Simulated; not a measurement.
InH2(nPr) (C3H9In), relaxed as a singlet with RKS PBE0-D4/def2-SVP, starting from the GFN2-xTB geometry. Force threshold 0.02 eV/Å.

In the def2 sets In takes a core potential; there is no spin–orbit coupling.

Start:

| atom | x (Å) | y (Å) | z (Å) |
| --- | --- | --- | --- |
| In1 | -2.3450 | -0.1995 | 0.9599 |
| H2 | -3.4995 | -1.4234 | 0.4779 |
| H3 | -2.7469 | 0.4172 | 2.5471 |
| C4 | -0.5873 | 0.4584 | -0.2617 |
| C5 | 0.6680 | -0.3311 | 0.1042 |
| C6 | 1.8678 | 0.1233 | -0.7244 |
| H7 | -0.4222 | 1.5264 | -0.0900 |
| H8 | -0.8288 | 0.3139 | -1.3191 |
| H9 | 0.4982 | -1.4009 | -0.0675 |
| H10 | 0.8954 | -0.1950 | 1.1682 |
| H11 | 2.0751 | 1.1771 | -0.5486 |
| H12 | 2.7534 | -0.4506 | -0.4600 |
| H13 | 1.6717 | -0.0159 | -1.7859 |

Problem. Estimate the energy that the relaxation releases and the steps that it takes.

Solution. 6.9 kJ/mol, in 5 steps; 8 s on 4 threads of Arm Neoverse V2 on a shared host. No frequencies were taken in this run, so the end may be a saddle point.

Problem. Does the start keep its bonding?

Solution. By distances, no bond broke or formed. The bond that changes most is In1–C4, from 2.24 to 2.18 Å (atoms count from 1).

Problem. Predict the relaxed structure.

Solution. 
```xyz
13

In   -2.345   -0.199    0.956
H    -3.434   -1.422    0.366
H    -2.625    0.483    2.533
C    -0.628    0.435   -0.230
C     0.652   -0.330    0.110
C     1.852    0.119   -0.714
H    -0.478    1.516   -0.063
H    -0.877    0.307   -1.296
H     0.500   -1.414   -0.043
H     0.892   -0.214    1.182
H     2.065    1.188   -0.554
H     2.760   -0.447   -0.453
H     1.667   -0.022   -1.792
```
Bond lengths: 2 × C–C 1.52 to 1.53 Å; 1 × C–In 2.18 Å; 7 × C–H 1.10 to 1.11 Å; 2 × H–In 1.74 Å.
